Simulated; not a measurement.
Ts0.125+, 116.875 electrons, occupied as [Rn] 5f14 6d(3/2: 4, 5/2: 5.875) 7s2 7p5 (fractional occupations, a model configuration). All-electron calculation, Dirac Kohn-Sham, LDA (Slater exchange, Perdew-Wang correlation), spin-unpolarised, spherical densities, finite nucleus; open shells fill j = l - 1/2 first; Fermi nuclear charge, rms radius 6.13 fm (estimated from 0.836 A^(1/3) + 0.57 fm). Program: a radial shooting solver on a logarithmic mesh with Libxc functionals.

X-ray form factor f0, the Fourier transform of the density (f0(0) = 116.875):

sin(theta)/lambda (1/angstrom),f0 (electrons)
0.05,115.198
0.1,110.941
0.15,105.526
0.2,99.905
0.25,94.472
0.3,89.362
0.4,80.214
0.5,72.421
0.6,65.777
0.8,55.157
1,47.205
1.25,39.941
1.5,34.635
2,26.848

Run time: the calculation behind this took 0.19 s (wall time) on one thread of AMD EPYC 7R43. The host was shared with other jobs.
